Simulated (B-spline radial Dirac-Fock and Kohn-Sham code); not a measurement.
## Run log: Po⁴⁺

ΔSCF core binding energies without Breit or QED terms, calculated with an atomic code on a B-spline grid. Keys: rel is the Hamiltonian (dirac, or spin-free x2c and nr, where L3 and M5 stand for the whole 2p and 3d shells), method is hf or an exchange,correlation pair (spin-unpolarised, also for the hole states), nuc the nuclear model, radius_factor scales its radius, rmax is the box in bohr, h the logarithmic mesh step, order the B-spline order, points the quadrature points per cell, c_factor scales the speed of light, and damp, ndamp, maxit and tol steer the iteration. The run stops when the commutator error falls below 10·tol·max(1, Z/10), or the numerical noise floor, and the energy has settled to about 1e-8 Ha; the virial ratio is −V/T.

Input (task.json):

```json
{"items": [{"Z": 84, "q": 4, "cfg": [[1, 0, 2], [2, 0, 2], [2, 1, 6], [3, 0, 2], [3, 1, 6], [3, 2, 10], [4, 0, 2], [4, 1, 6], [4, 2, 10], [4, 3, 14], [5, 0, 2], [5, 1, 6], [5, 2, 10], [6, 0, 2]], "A": 209, "rrms": 5.5628, "do": "settings", "holes": ["K", "L3", "M5"],
  "settings": [{"rel": "dirac", "method": "hf", "nuc": "fermi", "radius_factor": 1.0, "rmax": 45.0, "h": 0.3, "order": 5, "points": 10, "c_factor": 100.0, "maxit": 60, "damp": 0.2, "ndamp": 3, "tol": 1e-08}]}]}
```

Command: `python xray2_run.py task.json out`

Ground-state iterations:

```
iter   energy (Ha)        error
   1   -20665.28919535  3.52e+00
   2   -20670.37189951  4.39e-01
   3   -20672.41779699  2.09e-01
   4   -20672.69108486  7.91e-02
   5   -20672.71370170  5.77e-02
   6   -20672.73888544  7.90e-04
   7   -20672.73889184  8.83e-05
   8   -20672.73889193  8.84e-06
   9   -20672.73889193  2.13e-06
```

The ground state converged in 9 iterations, with total energy -20672.73889 Ha, virial ratio 2.00007 and highest orbital energy -50.82 eV. ΔSCF binding energies: K (1s) 83649.4 eV, L3 (2p3/2) 13799.3 eV, M5 (3d5/2) 2807.0 eV.
